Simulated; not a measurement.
Species: Fr81+. Configuration: [He] 2s2 2p2. Method: scalar-relativistic Kohn-Sham, PBE, spin-polarised, spherical densities, point nucleus; open shells are filled with parallel spins first (spin-orbit coupling, left out, can overturn this in heavy ions); computed with a radial shooting solver on a logarithmic mesh with Libxc functionals.

Radial electron density D(r) = 4 pi r^2 rho(r):

| r (bohr) | D(r) (e/bohr) | spin D(r) |
|---|---|---|
| 0.001351 | 24.30 | 0.00341 |
| 0.001499 | 27.79 | 0.00545 |
| 0.001676 | 32.01 | 0.00869 |
| 0.00186 | 36.37 | 0.0131 |
| 0.002064 | 41.19 | 0.0193 |
| 0.00229 | 46.45 | 0.0281 |
| 0.002562 | 52.61 | 0.0418 |
| 0.002842 | 58.76 | 0.0598 |
| 0.003154 | 65.26 | 0.0849 |
| 0.0035 | 72.04 | 0.120 |
| 0.003914 | 79.52 | 0.173 |
| 0.004343 | 86.48 | 0.242 |
| 0.004819 | 93.26 | 0.336 |
| 0.005348 | 99.63 | 0.465 |
| 0.005981 | 105.7 | 0.656 |
| 0.006637 | 110.4 | 0.898 |
| 0.007364 | 113.9 | 1.22 |
| 0.008171 | 115.8 | 1.65 |
| 0.00914 | 115.9 | 2.27 |
| 0.01014 | 114.0 | 3.02 |
| 0.01125 | 110.2 | 3.98 |
| 0.01249 | 104.6 | 5.21 |
| 0.01397 | 96.96 | 6.86 |
| 0.0155 | 88.85 | 8.76 |
| 0.0172 | 80.46 | 11.0 |
| 0.01908 | 72.55 | 13.7 |
| 0.02134 | 65.47 | 16.9 |
| 0.02368 | 60.94 | 20.2 |
| 0.02628 | 58.80 | 23.7 |
| 0.02916 | 59.09 | 27.0 |
| 0.03261 | 61.64 | 30.3 |
| 0.03618 | 65.19 | 32.7 |
| 0.04015 | 68.66 | 34.1 |
| 0.04455 | 70.76 | 34.4 |
| 0.04983 | 70.25 | 33.1 |
| 0.05529 | 66.50 | 30.4 |
| 0.06135 | 59.60 | 26.6 |
| 0.06808 | 50.22 | 22.1 |
| 0.07614 | 38.68 | 16.8 |
| 0.08449 | 28.05 | 12.1 |
| 0.09375 | 18.72 | 8.10 |
| 0.104 | 11.41 | 4.97 |
| 0.1164 | 5.977 | 2.65 |
| 0.1291 | 2.923 | 1.32 |
| 0.1433 | 1.264 | 0.585 |
| 0.159 | 0.4774 | 0.228 |
| 0.1778 | 0.1415 | 0.0701 |
| 0.1973 | 0.03850 | 0.0198 |
| 0.2189 | 0.008721 | 0.00469 |
| 0.2429 | 0.001613 | 0.000910 |
| 0.2717 | 0.0002038 | 0.000121 |

D(r) has 2 maxima, at r = 0.00871, 0.0464 bohr, and minima at 0.0273 bohr, inside which lie 2.18 electrons.

Cost: the run behind this needed 0.1 s of wall time on one thread (processor not recorded).
